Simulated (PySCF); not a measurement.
Isomers of C5H9NSi side by side.

PySCF, wB97X-D/def2-SVPD, density fitting, gas phase; each molecule at its own PBE0-D3(BJ)/def2-SVP geometry, one conformer. Singlet excitations by full TDDFT with frozen cores, triplets by Tamm–Dancoff TDDFT and ionisation energies by ΔSCF, from the lowest of the holes tried. 

Torsions of the conformers computed, which needn't be the lowest (atom-mapped SMILES):
- `[CH:1]#[C:2][C@@H:3]1[CH2:4][CH2:5][Si@@H:6]1[NH2:7]`: H–N7–Si6–C5 -56°, H–N7–Si6–C5 157°
- `[CH:1]#[C:2][C@@H:3]1[CH2:4][C@@H:5]1[SiH2:6][NH2:7]`: C4–C5–Si6–N7 -137°, H–N7–Si6–C5 -163°, H–N7–Si6–C5 60°
- `[CH:1]#[C:2][Si@H:3]([NH2:4])[CH2:5][CH:6]=[CH2:7]`: C2–Si3–C5–C6 175°, Si3–C5–C6–C7 -101°, H–N4–Si3–C2 57°, H–N4–Si3–C2 -162°

The conformers of `C#C[C@H]1CC[SiH2]N1`, `N#C[SiH]1CCCC1`, `N#C[C@@H]1CCC[SiH2]1` and `C#C[C@H]1CN[SiH2]C1` aren't listed.

Reference: `C#C[C@H]1CC[SiH2]N1`, with HOMO energy -8.78 eV, LUMO energy 2.06 eV, lowest singlet excitation 6.27 eV, lowest triplet excitation 5.40 eV, mean polarisability 87.9 au and vertical ionisation energy 8.89 eV.

Changes against it:

```json
{"molecule": "C#C[C@@H]1C[C@@H]1[SiH2]N", "Δ electronic energy (kcal/mol)": "+11.7", "Δ HOMO energy (eV)": "-0.38", "Δ LUMO energy (eV)": "-0.01", "Δ lowest singlet excitation (eV)": "-0.09", "Δ lowest triplet excitation (eV)": "-0.12", "Δ mean polarisability (au)": "+1.4", "Δ vertical ionisation energy (eV)": "+0.44"}
{"molecule": "C#C[Si@H](N)CC=C", "Δ electronic energy (kcal/mol)": "-2.2", "Δ HOMO energy (eV)": "-0.13", "Δ LUMO energy (eV)": "-0.51", "Δ lowest singlet excitation (eV)": "-0.29", "Δ lowest triplet excitation (eV)": "-1.08", "Δ mean polarisability (au)": "+5.9", "Δ vertical ionisation energy (eV)": "+0.14"}
{"molecule": "C#C[C@H]1CN[SiH2]C1", "Δ electronic energy (kcal/mol)": "-0.3", "Δ HOMO energy (eV)": "+0.12", "Δ LUMO energy (eV)": "+0.04", "Δ lowest singlet excitation (eV)": "-0.14", "Δ lowest triplet excitation (eV)": "+0.04", "Δ mean polarisability (au)": "+1.8", "Δ vertical ionisation energy (eV)": "-0.06"}
{"molecule": "Cc1ccn([SiH3])c1", "Δ electronic energy (kcal/mol)": "-36.5", "Δ HOMO energy (eV)": "+0.86", "Δ LUMO energy (eV)": "-0.13", "Δ lowest singlet excitation (eV)": "-0.36", "Δ lowest triplet excitation (eV)": "-1.16", "Δ mean polarisability (au)": "+4.4", "Δ vertical ionisation energy (eV)": "-0.91"}
```

Rows whose labels were lost:

```
row  Δ electronic energy (kcal/mol)  Δ HOMO energy (eV)  Δ LUMO energy (eV)  Δ lowest singlet excitation (eV)  Δ lowest triplet excitation (eV)  Δ mean polarisability (au)  Δ vertical ionisation energy (eV)
  P                            -1.6               +0.17               +0.04                             -0.25                             -0.13                        +1.3                              -0.14
  Q                           -37.9               -1.66               -0.75                             +0.66                             +0.44                        -3.2                              +1.71
  R                           -28.0               -1.37               -0.36                             +0.89                             +0.88                        -1.8                              +1.45
```

Problem. Which row belongs to which of `C#C[C@@H]1CC[Si@@H]1N`, `N#C[SiH]1CCCC1` and `N#C[C@@H]1CCC[SiH2]1`?

Solution. P = `C#C[C@@H]1CC[Si@@H]1N`, Q = `N#C[SiH]1CCCC1` and R = `N#C[C@@H]1CCC[SiH2]1`. P and Q are told apart most clearly by the electronic energy (-1.6 against -37.9 kcal/mol); P and R are told apart most clearly by the electronic energy (-1.6 against -28.0 kcal/mol); Q and R are told apart most clearly by the electronic energy (-37.9 against -28.0 kcal/mol); P comes close to the labelled row of `C#C[C@H]1CN[SiH2]C1` in every column.

Problem. Which row has the smallest HOMO–LUMO gap and which the largest, and does the HOMO or the LUMO shift more there?

Solution. Smallest, counted from the reference: `Cc1ccn([SiH3])c1`, -0.99 eV (HOMO +0.86, LUMO -0.13), the larger shift being that of the HOMO. Largest: R, +1.01 eV (HOMO -1.37, LUMO -0.36), the larger shift being that of the HOMO.

The pairwise dispersion term of wB97X-D wasn't added to the energies; at a given geometry it leaves orbitals and properties as they are.

Cost: 8 timed runs behind this (TDDFT wB97X-D/def2-SVPD; inputs of 16 atoms) needed 2.5 to 9.4 min of wall time each (median 7.7 min), on one thread of various Arm Neoverse and Intel Xeon processors. The hosts were shared, so the times are rough.
